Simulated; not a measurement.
Ideal-gas functions of B$_{2}$FH$_{4}$NSi, SMILES `NB1[SiH2]B1F` at 800 K and 1 bar, from a frequency run at PBE0-D4/def2-TZVP.

Molar mass 86.75 g/mol, point group C1 (symmetry number 1), electronic degeneracy 1, moments of inertia 106.836, 163.636, 264.601 u Å². Harmonic wavenumbers (cm⁻¹, unscaled): 116, 191, 237, 254, 380, 443, 474, 555, 565, 598, 641, 755, 914, 957, 1290, 1539, 1643, 2189, 2230, 3587, 3680.

Use S(trans) = R[1.5 ln M + 2.5 ln T − 1.1517]; rotational temperatures θ = 24.2544 K / I; S(rot) = R[ln(√π/σ · √(T³/θAθBθC)) + 1.5]; for each mode x = 1.438777 ν̃/T, S = R[x/(eˣ − 1) − ln(1 − e⁻ˣ)] and H = RT x/(eˣ − 1); 1 cm⁻¹ = 0.0119627 kJ/mol; R = 8.31446 J/(mol·K).

Question: By hand: the entropy, in J/(mol·K).

Answer: Translation 185.0. Rotation: θ = 0.227, 0.1482, 0.0917 K, giving 124.6. Vibration, mode by mode: 21.36, 17.24, 15.47, 14.90, 11.64, 10.42, 9.89, 8.67, 8.53, 8.10, 7.58, 6.38, 5.06, 4.76, 2.96, 2.08, 1.79, 0.82, 0.77, 0.10, 0.08, in all 158.6. Electronic 0.0. Sum 468.2 J/(mol·K).

Question: By hand: H − E and G − E in kJ/mol, counted from the electronic energy.

Answer: Zero-point energy ½ × 23238 × 0.0119627 = 139.0; thermal vibration 63.7; translation, rotation and pV give 4 RT = 26.6. H − E = 229.3 kJ/mol, and G − E = 229.3 − 800 × 468.2/1000 = -145.3 kJ/mol.

Vibration gives 34 % of the entropy, 21.4 J/(mol·K) of it from the mode under 150 cm⁻¹: soft modes count most, and the harmonic formula is weakest for them. The sum counts one conformer and one mirror image; others add a mixing term.

Wall-clock times of runs on this molecule (9 atoms): PBE0-D4/def2-TZVP relaxation, 48 s; PBE0-D4/def2-TZVP vibrational analysis, 2.1 min. They ran on 2 threads of AMD EPYC 7R43. The hosts were shared with other jobs. The program was a development build.
